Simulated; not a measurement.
All-electron atom: Bk X in [Hg] 5f6 6p1 7p1 (not the ground configuration).

All-electron calculation, Dirac Kohn-Sham, PBE, spin-unpolarised, spherical densities, finite nucleus; open shells fill j = l - 1/2 first; Fermi nuclear charge, rms radius 5.82 fm (estimated from 0.836 A^(1/3) + 0.57 fm). Program: a radial shooting solver on a logarithmic mesh with Libxc functionals.

Energy parts (Ry):
total: -64352.6990
kinetic: 81154.3687
electron-nucleus: -167377.7051
Hartree: 22917.5773
exchange-correlation: -1046.9400

Orbitals (lengths in bohr, moments of r in powers of bohr; r(max) is where P^2 peaks):
| orbital | occ. | eigenvalue (Ry) | <r^4> | r(max) |
|---|---|---|---|---|
| 1s1/2 | 2 | -9690.087 | 1.474e-07 | 0.007361 |
| 2s1/2 | 2 | -1855.465 | 0.00001943 | 0.04472 |
| 2p1/2 | 2 | -1795.236 | 0.00001089 | 0.03138 |
| 2p3/2 | 4 | -1428.021 | 0.00002260 | 0.04098 |
| 3s1/2 | 2 | -483.8688 | 0.0006894 | 0.1266 |
| 3p1/2 | 2 | -455.8362 | 0.0005772 | 0.1167 |
| 3p3/2 | 4 | -370.0526 | 0.0009808 | 0.1356 |
| 3d3/2 | 4 | -325.5759 | 0.0006119 | 0.1038 |
| 3d5/2 | 6 | -308.7176 | 0.0007096 | 0.1088 |
| 4s1/2 | 2 | -134.5352 | 0.01360 | 0.2809 |
| 4p1/2 | 2 | -121.5815 | 0.01363 | 0.2762 |
| 4p3/2 | 4 | -98.61164 | 0.02187 | 0.3123 |
| 4d3/2 | 4 | -78.01391 | 0.02222 | 0.2992 |
| 4d5/2 | 6 | -73.86869 | 0.02522 | 0.3093 |
| 4f5/2 | 6 | -46.74461 | 0.02449 | 0.2598 |
| 4f7/2 | 8 | -45.61606 | 0.02601 | 0.2641 |
| 5s1/2 | 2 | -38.29420 | 0.2272 | 0.5751 |
| 5p1/2 | 2 | -33.03213 | 0.2642 | 0.5881 |
| 5p3/2 | 4 | -27.21131 | 0.4227 | 0.6604 |
| 5d3/2 | 4 | -19.43112 | 0.6397 | 0.7023 |
| 5d5/2 | 6 | -18.54554 | 0.7274 | 0.7249 |
| 6s1/2 | 2 | -13.17652 | 3.819 | 1.169 |
| 6p1/2 | 1 | -11.38204 | 5.071 | 1.242 |
| 6p3/2 | 0 | -10.04284 | 7.739 | 1.390 |
| 5f5/2 | 6 | -9.88335 | 2.132 | 0.8513 |
| 5f7/2 | 0 | -9.73457 | 2.262 | 0.8649 |
| 6d3/2 | 0 | -7.58622 | 14.75 | 1.611 |
| 6d5/2 | 0 | -7.39963 | 16.27 | 1.657 |
| 7s1/2 | 0 | -6.53559 | 42.00 | 2.245 |
| 7p1/2 | 1 | -5.84065 | 55.90 | 2.415 |
| 7p3/2 | 0 | -5.37216 | 76.37 | 2.633 |
| 6f5/2 | 0 | -4.91547 | 51.47 | 2.242 |
| 6f7/2 | 0 | -4.88078 | 53.16 | 2.265 |

The highest occupied level is 7p1/2 at -79.466 eV. The configuration is held as typed, so some empty levels lie below it. The density falls to 0.001 e/bohr^3 at r = 3.53 bohr. Summed over all electrons, <r^2> = 33.55 bohr^2, which gives a Langevin (diamagnetic) susceptibility term of -26.6 x 10^-6 cm^3/mol. The electron density at the nucleus is 9.454e+06 e/bohr^3.

The calculation behind this needed 0.24 s of wall time on one thread (processor not recorded).
